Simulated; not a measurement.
Results of a calculation; reference values are marked as such.
Lr70+, configuration [Ar] 3d10 4s2 4p3. Code: a radial shooting solver on a logarithmic mesh with Libxc functionals. Model: non-relativistic Kohn-Sham, LDA (Slater exchange, Perdew-Wang correlation), spin-unpolarised, spherical densities, point nucleus; relativity is left out, which matters for an element this heavy.

Normalised radial functions P(r) = r R(r), r in bohr:

| r | 3s |
|---|---|
| 0.001967 | 0.5578 |
| 0.002218 | 0.6118 |
| 0.002521 | 0.6724 |
| 0.002865 | 0.7353 |
| 0.003256 | 0.7993 |
| 0.003672 | 0.8591 |
| 0.004173 | 0.9205 |
| 0.004743 | 0.9770 |
| 0.00539 | 1.0253 |
| 0.006127 | 1.0611 |
| 0.006908 | 1.0792 |
| 0.007851 | 1.0765 |
| 0.008923 | 1.0452 |
| 0.01014 | 0.9786 |
| 0.01143 | 0.8785 |
| 0.013 | 0.7261 |
| 0.01477 | 0.5228 |
| 0.01679 | 0.2677 |
| 0.01908 | -0.0360 |
| 0.02151 | -0.3564 |
| 0.02445 | -0.7204 |
| 0.02779 | -1.0826 |
| 0.03158 | -1.4091 |
| 0.03561 | -1.6459 |
| 0.04047 | -1.7816 |
| 0.046 | -1.7537 |
| 0.05228 | -1.5283 |
| 0.05942 | -1.0909 |
| 0.067 | -0.5011 |
| 0.07614 | 0.2731 |
| 0.08654 | 1.1147 |
| 0.09836 | 1.9139 |
| 0.1109 | 2.5201 |
| 0.126 | 2.9202 |
| 0.1433 | 3.0115 |
| 0.1628 | 2.7999 |
| 0.1851 | 2.3536 |
| 0.2086 | 1.8211 |
| 0.2371 | 1.2460 |
| 0.2695 | 0.7573 |
| 0.3063 | 0.4041 |
| 0.3454 | 0.1966 |
| 0.3925 | 0.0780 |
| 0.4461 | 0.0258 |
| 0.5071 | 0.0070 |
| 0.5763 | 0.0015 |
| 0.6498 | 0.0003 |
| 0.7385 | 0.0000 |
| 0.8394 | 0.0000 |
| 0.954 | 0.0000 |
| 1.076 | 0.0000 |
| 1.222 | 0.0000 |
| 1.389 | 0.0000 |

3s: eigenvalue -10143.4 eV, 2 radial nodes at r = 0.0188, 0.0729 bohr, <r> = 0.148 bohr, 90 % of the charge inside 0.214 bohr.

Run time: the run behind this took 0.07 s of wall time on one thread (processor not recorded).
